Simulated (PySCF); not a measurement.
# Electronic structure of Po (polonium, neutral) at the PBE level

Configuration: [Xe] 4f14 5d10 6s1 6p4 6d1, one real determinant (an excited configuration). Computed with PySCF 2.14 in x2c-TZVPPall with one added diffuse shell each of s, p, d, f type (12s8p7d4f, 99 functions), with scalar relativity by spin-free X2C-1e.

- Total energy: -22197.22 hartree
- One-electron energy: -30303.23 hartree
- Hartree (Coulomb) energy: 8518.32 hartree
- Exchange-correlation energy: -412.30 hartree
- ⟨S²⟩: 6.0045
- ⟨L²⟩: 8.023
- Sum of ⟨r⟩: 53.08 bohr
- Sum of ⟨r²⟩: 94.59 bohr²
- Traceless quadrupole moment −½Σ⟨3z² − r²⟩ along its main axis: 5.25 e·bohr²
- Langevin diamagnetic susceptibility: -74.9 ×10⁻⁶ cm³/mol

```json
{"shell": "1s α", "electrons": "1", "mean orbital energy (eV)": "-92870.7", "spread (eV)": "0", "rms radius, mean of both spins (bohr)": "0.0175"}
{"shell": "1s β", "electrons": "1", "mean orbital energy (eV)": "-92870.6", "spread (eV)": "0", "rms radius, mean of both spins (bohr)": "0.0175"}
{"shell": "2s α", "electrons": "1", "mean orbital energy (eV)": "-16762.2", "spread (eV)": "0", "rms radius, mean of both spins (bohr)": "0.0706"}
{"shell": "2s β", "electrons": "1", "mean orbital energy (eV)": "-16762.2", "spread (eV)": "0", "rms radius, mean of both spins (bohr)": "0.0706"}
{"shell": "2p α", "electrons": "3", "mean orbital energy (eV)": "-14383.2", "spread (eV)": "0.048", "rms radius, mean of both spins (bohr)": "0.0654"}
{"shell": "2p β", "electrons": "3", "mean orbital energy (eV)": "-14383.2", "spread (eV)": "0.024", "rms radius, mean of both spins (bohr)": "0.0654"}
{"shell": "3s α", "electrons": "1", "mean orbital energy (eV)": "-4072.5", "spread (eV)": "0", "rms radius, mean of both spins (bohr)": "0.180"}
{"shell": "3s β", "electrons": "1", "mean orbital energy (eV)": "-4072.5", "spread (eV)": "0", "rms radius, mean of both spins (bohr)": "0.180"}
{"shell": "3p α", "electrons": "3", "mean orbital energy (eV)": "-3391.4", "spread (eV)": "0.097", "rms radius, mean of both spins (bohr)": "0.183"}
{"shell": "3p β", "electrons": "3", "mean orbital energy (eV)": "-3391.3", "spread (eV)": "0.077", "rms radius, mean of both spins (bohr)": "0.183"}
{"shell": "3d α", "electrons": "5", "mean orbital energy (eV)": "-2680.3", "spread (eV)": "0.087", "rms radius, mean of both spins (bohr)": "0.168"}
{"shell": "3d β", "electrons": "5", "mean orbital energy (eV)": "-2680.2", "spread (eV)": "0.071", "rms radius, mean of both spins (bohr)": "0.168"}
{"shell": "4s α", "electrons": "1", "mean orbital energy (eV)": "-950.49", "spread (eV)": "0", "rms radius, mean of both spins (bohr)": "0.393"}
{"shell": "4s β", "electrons": "1", "mean orbital energy (eV)": "-950.42", "spread (eV)": "0", "rms radius, mean of both spins (bohr)": "0.393"}
{"shell": "4p α", "electrons": "3", "mean orbital energy (eV)": "-725.88", "spread (eV)": "0.198", "rms radius, mean of both spins (bohr)": "0.420"}
{"shell": "4p β", "electrons": "3", "mean orbital energy (eV)": "-725.80", "spread (eV)": "0.167", "rms radius, mean of both spins (bohr)": "0.420"}
{"shell": "4d α", "electrons": "5", "mean orbital energy (eV)": "-462.11", "spread (eV)": "0.201", "rms radius, mean of both spins (bohr)": "0.445"}
{"shell": "4d β", "electrons": "5", "mean orbital energy (eV)": "-462.02", "spread (eV)": "0.171", "rms radius, mean of both spins (bohr)": "0.445"}
{"shell": "4f α", "electrons": "7", "mean orbital energy (eV)": "-177.35", "spread (eV)": "0.215", "rms radius, mean of both spins (bohr)": "0.468"}
{"shell": "4f β", "electrons": "7", "mean orbital energy (eV)": "-177.25", "spread (eV)": "0.175", "rms radius, mean of both spins (bohr)": "0.468"}
{"shell": "5s α", "electrons": "1", "mean orbital energy (eV)": "-175.78", "spread (eV)": "0", "rms radius, mean of both spins (bohr)": "0.858"}
{"shell": "5s β", "electrons": "1", "mean orbital energy (eV)": "-175.58", "spread (eV)": "0", "rms radius, mean of both spins (bohr)": "0.858"}
{"shell": "5p α", "electrons": "3", "mean orbital energy (eV)": "-111.48", "spread (eV)": "0.445", "rms radius, mean of both spins (bohr)": "0.975"}
{"shell": "5p β", "electrons": "3", "mean orbital energy (eV)": "-111.24", "spread (eV)": "0.331", "rms radius, mean of both spins (bohr)": "0.975"}
{"shell": "5d α", "electrons": "5", "mean orbital energy (eV)": "-37.893", "spread (eV)": "0.564", "rms radius, mean of both spins (bohr)": "1.26"}
{"shell": "5d β", "electrons": "5", "mean orbital energy (eV)": "-37.288", "spread (eV)": "0.329", "rms radius, mean of both spins (bohr)": "1.26"}
{"shell": "6s α", "electrons": "1", "mean orbital energy (eV)": "-21.225", "spread (eV)": "0", "rms radius, mean of both spins (bohr)": "2.13"}
{"shell": "6p α", "electrons": "3", "mean orbital energy (eV)": "-9.256", "spread (eV)": "0.830", "rms radius, mean of both spins (bohr)": "2.80"}
{"shell": "6p β", "electrons": "1", "mean orbital energy (eV)": "-7.498", "spread (eV)": "0", "rms radius, mean of both spins (bohr)": "2.80"}
{"shell": "6d α", "electrons": "1", "mean orbital energy (eV)": "-0.473", "spread (eV)": "0", "rms radius, mean of both spins (bohr)": "5.36"}
```

⟨L²⟩ = 8.02 against 12 for a pure F term, so this real determinant mixes terms. Spin-orbit coupling is strong in this species (close to jj coupling), so the high-spin LS determinant is a model state, not a physical level. The outer electron is Rydberg-like, and this basis confines it to a smaller radius and binds it less than a complete one would.

Densities and radii are taken from the X2C orbitals without a picture-change correction, which distorts them close to the nucleus.
